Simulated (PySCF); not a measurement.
Relativistic effects on the NMR shieldings of SMILES [Cl][Zr]1([Cl])([Cl])([Cl])<-[NH2]CC[NH2]->1, C₂H₈Cl₄N₂Zr

Bonds: Zr1-Cl2, Zr1-Cl3, Zr1-N4, Zr1-N7, Zr1-Cl16, Zr1-Cl17, N4-C5, C5-C6, C6-N7. N4 carries H8, H9; C5 carries H10, H11; C6 carries H12, H13; N7 carries H14, H15.

[PySCF 2.14.0: GIAO shieldings; PBE0/pcSseg-1 (x2c-TZVPall-2c with s functions decontracted on Zr, pcSseg-1 with s functions decontracted on Cl), no solvent, finite nuclei, PBE0-D3(BJ)/def2-SVP geometry]

Equivalent atoms are averaged.

Isotropic shieldings, scalar-relativistic X2C:
| atoms | σ (ppm) |
| --- | --- |
| Zr1 | 1084 |
| Cl2/Cl3 | 564.4 |
| Cl16/Cl17 | 430.1 |
| N4/N7 | 203.3 |
| C5/C6 | 140.2 |
| H8/H9/H14/H15 | 28.79 |
| H10/H11/H12/H13 | 28.23 |

Question: Give the shieldings of the two-component calculation and the changes.

Answer: 
| atoms | place against the nearest atom past Zn | spin change | σ, full (ppm) |
| --- | --- | --- | --- |
| Zr1 | itself | +377 | 1461 |
| Cl2/Cl3 | bonded | +33.8 | 598.2 |
| Cl16/Cl17 | bonded | +33.6 | 463.7 |
| N4/N7 | bonded | +0.6 | 203.9 |
| C5/C6 | 2 bonds away | +0.5 | 140.6 |
| H8/H9/H14/H15 | 2 bonds away | +0.04 | 28.83 |
| H10/H11/H12/H13 | 3 bonds away | -0.03 | 28.20 |

Spin change: spin–orbit X2C less spin-free X2C; at a heavy nucleus it also holds the spin-dependent field terms, which shield all compounds of the element alike (a few ppm at F already). Among H and C the largest spin change is at C5/C6 (2 bonds away): shielded by 0.5 ppm, so its chemical shift falls against a spin-free estimate.

Question: How much does spin–orbit coupling lower the total energy, and what happens to the HOMO–LUMO gap?

Answer: With screened-nuclear spin–orbit coupling the energy falls by 5.2 eV, nearly all of it in the cores of the heavy atoms; the gap goes from 6.45 to 6.43 eV.

Run times: of two timed runs behind this (inputs of 17 atoms), the shorter took 4.6 min of wall time and the longer 16 min, on one thread of Arm Neoverse V1. The hosts were shared with other jobs, which can slow a run.
